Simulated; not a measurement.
Task: The fermium ion Fm20+, 80 electrons, occupied as [Hg]. Calculated with a radial shooting solver on a logarithmic mesh with Libxc functionals: scalar-relativistic Kohn-Sham, LB94 model potential, spin-polarised, spherical densities, finite nucleus; Fermi nuclear charge, rms radius 5.89 fm (estimated from 0.836 A^(1/3) + 0.57 fm). Some entries of the table are withheld. Estimate them.

orbital  occ.  eigenvalue (hartree)  <r> (bohr)
1s          2             -5271.857     0.01198
2s          2             -1033.534     0.05024
2p          6             -834.3245     0.04803
3s          2             -280.8859      0.1299
3p          6             -226.6430         (1)
3d         10             -185.4495      0.1244
4s          2             -87.37505      0.2790
4p          6             -69.73329      0.3040
4d         10             -54.04064      0.3135
4f         14             -38.22465      0.3018
5s          2             -32.62111      0.5550
5p          6             -26.69549         (2)
5d         10             -21.01066      0.6908
6s          2             -16.29015       1.015
6p          0             -14.03939       1.130
7s          0              -9.93460       1.624

Result: 
(1) 3p <r> (bohr): 0.1361
(2) 5p <r> (bohr): 0.6215

Time and hardware: the run behind this took 0.3 s on one thread (processor not recorded).
